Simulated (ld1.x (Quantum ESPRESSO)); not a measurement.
# Configuration tests for Th (TM)

- Element: thorium (Th)
- Generator: ld1.x (Quantum ESPRESSO) 7.5
- Type: norm-conserving Troullier–Martins (Kleinman–Bylander form)
- Functional: PBE
- Relativity: fully relativistic
- Frozen core: [Rn]
- Valence charge: 4
- Reference configuration: 5f0 6d2 7s2 7p0
- Partial waves: 7s (bound): rc 3.40 bohr; 7p (bound, empty): rc 3.35 bohr; 6d (bound): rc 2.95 bohr; 5f (bound, empty): rc 1.10 bohr
- Local potential: all-electron potential smoothed inside 3.40 bohr (lloc = -2)
- Core correction: Bessel-smoothed model core inside 0.65 bohr

Open shells are filled in proportion to 2j + 1 (rel_dist='average').

Energies are relative to the spin-unpolarised reference configuration 5f0 6d2 7s2 7p0; without spin polarisation the order of configurations can differ from experiment. Not all tests gave a result: 1 of 7 tests not solved or not reliable. Left out of the table: 5f1 6d1 7s2 7p0 (solver errors, printed error -451 meV). The frozen-core shift is the all-electron ΔE with the core orbitals held at their reference shape minus the fully relaxed ΔE.

Problem. Give the all-electron excitation energy and the error of the potential for: 5f0 6d2 7s1 7p0; 5f0 6d2 7s0 7p0; 5f0 6d1 7s0 7p0; 5f0 6d2 7s0 7p1; 5f0 6d3 7s1 7p0; 5f0 6d2 7s1 7p1.

Solution.

```
valence configuration  charge  ΔE all-electron (eV)  error AE − PS (meV)  frozen-core shift (meV)
      5f0 6d2 7s1 7p0      +1                 6.890                 -6.0                     +6.3
      5f0 6d2 7s0 7p0      +2                19.067                  -59                      +52
      5f0 6d1 7s0 7p0      +3                37.836                 -260                     +350
      5f0 6d2 7s0 7p1      +1                10.812                 +4.1                      +24
      5f0 6d3 7s1 7p0       0                 1.424                  -29                      +12
      5f0 6d2 7s1 7p1       0                 3.192                 -5.0                     +4.1
```

Levels in the configuration 5f0 6d2 7s1 7p1:

```tsv
level	all-electron (eV)	pseudo (eV)
6d j=3/2	-4.409	-4.395
6d j=5/2	-3.854	-3.843
7s j=1/2	-5.189	-5.193
7p j=1/2	-2.349	-2.347
7p j=3/2	-1.692	-1.684
```

These tests converged, but a pseudo level misses the all-electron one widely, so the file describes the atom poorly there or has found another state: 5f0 6d1 7s0 7p0: empty 7p by 2.3 eV (a node warning on the way).

Note: ghost state, extra bound levels that the all-electron valence spectrum of the same l lacks: p3/2 at -666.7 eV. A true bound ghost makes a file unfit for plane-wave use.

The run behind this took 5.4 s of wall time on one thread (processor not recorded).
